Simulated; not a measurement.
The nuclear charge of the protactinium ion Pa2+ is varied continuously with 89 electrons held in [Rn] 5f2 6d1. Method: scalar-relativistic Kohn-Sham, PBE, spin-polarised, spherical densities, finite nucleus; open shells are filled with parallel spins first (spin-orbit coupling, left out, can overturn this in heavy ions); Fermi nuclear charge, rms radius 5.6995 fm; computed with a radial shooting solver on a logarithmic mesh with Libxc functionals. By the Hellmann-Feynman theorem dE/dZ = E(electron-nucleus)/Z, the electronic potential at the nucleus (averaged over a nucleus of fixed radius). The scalar-relativistic energy here is not variational (the density holds large components alone), so the two differ by a part that grows with Z.

Z     E (hartree)  E(electron-nucleus)/Z (hartree)  HOMO  e(HOMO) (eV)  <r> HOMO (bohr)
90.5  -26809.9370                         -747.273    5f        -9.505            1.694
91    -27189.9464                         -754.124    6d       -14.480            2.777
91.5  -27573.4945                         -761.005    6d       -19.151            2.600
92    -27960.5998                         -767.920    6d       -24.209            2.457

The central difference of E at Z = 91 is -763.558 hartree, to compare with the third column; the second derivative is -14.2 hartree.

Cost: 4 timed runs behind this took 0.32 s of wall time each, on one thread (processor not recorded).
